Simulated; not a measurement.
A set of 12 reactions (isomerisation), with CCSD(T)/CBS values in kJ/mol:

| reaction | ΔE |
| --- | --- |
| `N#CO[SiH3]` → `O=C1N[SiH2]1` | 74.9 |
| `CO[SiH2]CF` → `C[SiH](O)CF` | -107.2 |
| `FB(F)C1CC1` → `C=CCB(F)F` | -10.2 |
| `NC[O][InH2]` → `[CH3][In]([NH2])[OH]` | -146.5 |
| `O=C([SiH3])BO` → `OC[SiH]1BO1` | 14.5 |
| `CC(C)C=O` → `CC1(C)CO1` | 76.0 |
| `CN[CH2][GeH3]` → `[CH3][GeH2][CH2]N` | -56.1 |
| `[GeH3][O]C1CO1` → `[OH][Ge]1([OH])[CH2][CH2]1` | -145.0 |
| `CC1CCC(=O)O1` → `CC(=O)CC(C)=O` | 52.0 |
| `C/C=C(\C)CC` → `CC/C=C\CC` | 11.2 |
| `C=C=C(C)OC` → `C=C(C=O)CC` | -159.7 |
| `COBC=O` → `OC1(O)BC1` | 215.0 |

Computed with an electronic-structure code on PBE0-D4/def2-TZVP structures; ΔE is electronic, products minus reactants. CBS: MP2 limit from def2 TZ/QZ plus the TZ coupled-cluster correction, frozen cores. Double bonds are as drawn, so ΔE can hold a change between cis and trans. Functionals use def2-TZVPP. B3LYP here is the variant with VWN-RPA as its local correlation; programs differ in this. Elements past krypton have def2 core potentials. For Ge, In outer-core shells are correlated without core-valence functions, which leaves a few kJ/mol of doubt a bond. Scalar relativity is left out up to krypton. One conformer a species, not always the lowest.

(1) Give the mean, mean absolute and largest difference (level minus CCSD(T)/CBS, kJ/mol) for: PBE-D4, r2SCAN-D4, PBE0-D4, B3LYP-D4, ωB97X-V, ωB97M-V, r2SCAN, PBE0, MP2/def2-TZVPP, CCSD/def2-TZVPP, HF/def2-QZVPP, SCS-MP2/def2-QZVPP, HF/CBS(def2), MP2/CBS(def2). (An estimate is asked.)

The largest T1 diagnostic in the set is 0.018, for `O=C1N[SiH2]1` (customary mark 0.02).

CCSD(T)/CBS is a level of theory with its own doubt, and the functionals carry their triple-zeta basis error, so these figures describe this set and don't rank the functionals.

## Answers

(1) Computed: 
```tsv
level	mean	mean absolute	largest
PBE-D4	-0.1	14.0	-47.4
r2SCAN-D4	0.2	10.7	-31.2
PBE0-D4	0.8	13.6	-35.3
B3LYP-D4	6.1	10.8	27.5
ωB97X-V	5.3	10.2	30.8
ωB97M-V	2.8	6.8	19.8
r2SCAN	0.2	10.6	-31.1
PBE0	0.8	13.3	-34.7
MP2/def2-TZVPP	-0.7	5.3	13.4
CCSD/def2-TZVPP	5.3	5.5	14.6
HF/def2-QZVPP	16.8	22.7	47.0
SCS-MP2/def2-QZVPP	2.4	4.5	15.5
HF/CBS(def2)	16.8	22.7	47.0
MP2/CBS(def2)	-4.6	7.8	-17.8
```

Wall times of runs on species here (7 to 18 atoms): PBE-D4/def2-TZVPP single point (24 runs), 1.3 to 3.5 s each on 2 to 8 threads, plus one NVIDIA H100 GPU for 3 of the runs; B3LYP-D4/def2-TZVPP single point (24 runs), 2.2 to 6.5 s each on 2 to 8 threads, plus one NVIDIA H100 GPU for 3 of the runs; MP2/def2-QZVPP single point (24 runs), 4.6 to 37 s each on 2 to 8 threads, plus one NVIDIA H100 GPU for 3 of the runs; PBE0-D4/def2-TZVP vibrational analysis (11 runs), 60 s to 3.6 min each on 2 to 8 threads. They ran on various AMD EPYC, Arm Neoverse and Intel Xeon processors. The hosts and some GPUs were shared, so the times are rough. The program was a development build.
